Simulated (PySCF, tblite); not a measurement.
Isomers of C4H3ClP2, one GFN2-xTB conformer each. Single-point energies are computed at PBE0/pcSseg-1 (PySCF, gas phase, no added dispersion term), electronic only.

Question: Rank them by PBE0/pcSseg-1 energy, lowest first (kJ/mol).
A. `ClC1=CP=CP=C1`
B. `Clc1ccpcp1`
C. `Clc1cpccp1`
D. `Clc1pcccp1`

Answer: A (0.0), B (8.0), C (15.1), D (15.6).

Neighbours about 10 kJ/mol apart or less (Clc1cpcpc1 and Clc1ccpcp1; Clc1ccpcp1 and Clc1cpccp1; Clc1cpccp1 and Clc1pcccp1) can change places with a better method, another conformer or zero-point energy. GFN2-xTB itself gives, in the same order: 0.0, 10.2, 5.0, 16.4. Both levels put the same isomer lowest; measured from each level's own lowest isomer, the values differ by up to 10.1 kJ/mol (Clc1cpccp1: 5.0 against 15.1).

Which frontier levels, dipoles and rotational constants go with these structures?

```csv
SMILES,"HOMO (eV, PBE0/pcSseg-1)",LUMO (eV),dipole (D),"A, B, C (MHz)"
Clc1cpcpc1,-7.71,-2.44,0.46,"2533, 1133, 782.6"
Clc1ccpcp1,-7.27,-2.40,1.26,"3293, 1058, 800.4"
Clc1cpccp1,-7.25,-2.73,1.70,"2641, 1197, 823.8"
Clc1pcccp1,-7.45,-2.37,2.99,"2489, 1372, 884.4"
```

What happens when harmonic zero-point energies from GFN2-xTB frequencies are added?

```json
{"SMILES": "Clc1cpcpc1", "ZPE (kJ/mol)": "148.0", "electronic (kJ/mol)": "0.0", "with ZPE (kJ/mol)": "0.0"}
{"SMILES": "Clc1ccpcp1", "ZPE (kJ/mol)": "148.3", "electronic (kJ/mol)": "8.0", "with ZPE (kJ/mol)": "8.3"}
{"SMILES": "Clc1cpccp1", "ZPE (kJ/mol)": "147.9", "electronic (kJ/mol)": "15.1", "with ZPE (kJ/mol)": "15.0"}
{"SMILES": "Clc1pcccp1", "ZPE (kJ/mol)": "148.6", "electronic (kJ/mol)": "15.6", "with ZPE (kJ/mol)": "16.2"}
```

The zero-point energies span 0.7 kJ/mol. The order is unchanged.

Wall times with 10 atoms in the input, where recorded: PBE0/pcSseg-1 NMR shielding in PySCF (4 runs), 22 to 54 s each. They ran on one thread of Arm Neoverse N1 or Arm Neoverse V1 (where recorded). The times give a sense of scale. Some hosts were shared with other jobs.
